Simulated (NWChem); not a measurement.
```csv
,SMILES,formula,geometry optimised at
A,[OH][Mg][F],MgHOF,PBE0/def2-SVP
B,[OH][Sn]([OH])([Cl])[Cl],SnH2O2Cl2,PBE0/def2-SVP
C,Cl[Si](Cl)(Cl)O,SiHOCl3,PBE0/def2-SVP
D,[OH][Zr]([OH])([Cl])[Cl],ZrH2O2Cl2,PBE0/def2-SVP
```

Rank by lowest singlet excitation energy, lowest first, as NWChem gives it at PBE/def2-SVPD, TDA; def2 core potentials past Kr. Flexible species stand in one conformer each, which need not be the lowest.

B (4.23 eV), A (4.70 eV), D (5.51 eV), C (6.60 eV)
